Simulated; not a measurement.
CH$_{3}$ClFInS, SMILES `F[CH2][In]([SH])[Cl]`. The species carries charge 0 and has multiplicity 1. In: def2 effective core potential.

```xyz
8

F     1.7745    0.6141    0.7717
C     0.6695   -0.1094    1.1765
In   -0.7816   -0.2348   -0.4312
S    -0.6643    0.6660   -2.6160
Cl   -2.7556   -1.4084   -0.0121
H     0.2201    0.3827    2.0424
H     0.9884   -1.1138    1.4653
H     0.5490    1.2035   -2.3966
```

Q: List the harmonic frequencies (cm⁻¹, unscaled) at PBE0-D4/def2-TZVP. (An estimate is asked.)

A: Computed: 43, 49, 86, 102, 232, 267, 347, 368, 522, 685, 686, 1060, 1243, 1252, 1464, 2703, 3061, 3127.

Q: Is this a minimum?

A: Yes, all 18 modes are real.

Q: Give the ideal-gas thermochemistry at 298.15 K and 1 bar (rigid rotor, harmonic oscillator; point group Cs, symmetry number 1).

A: Zero-point energy 103.5 kJ/mol; H(298) − E = 127.5 kJ/mol; entropy 400.2 J/(mol·K), of which translation 175.9, rotation 122.8, vibration 101.5; G(298) − E = 8.2 kJ/mol. Modes under 100 cm⁻¹ are hindered rotations or soft bends, so the harmonic entropy is rough.

Q: And at 400, 500, 600, 800 and 1000 K?

A: 
| T (K) | H − E (kJ/mol) | S (J/mol/K) | G − E (kJ/mol) |
| --- | --- | --- | --- |
| 400 | 139.2 | 434.0 | -34.4 |
| 500 | 151.8 | 461.9 | -79.2 |
| 600 | 165.1 | 486.2 | -126.6 |
| 800 | 193.5 | 526.9 | -228.1 |
| 1000 | 223.7 | 560.6 | -336.9 |

Wall times of runs on this molecule (8 atoms): PBE0-D4/def2-TZVP relaxation, 75 s; PBE0-D4/def2-TZVP vibrational analysis, 2.5 min. They ran on 4 threads of Intel Xeon Platinum 8175M. The hosts were shared with other jobs. The program was a development build.
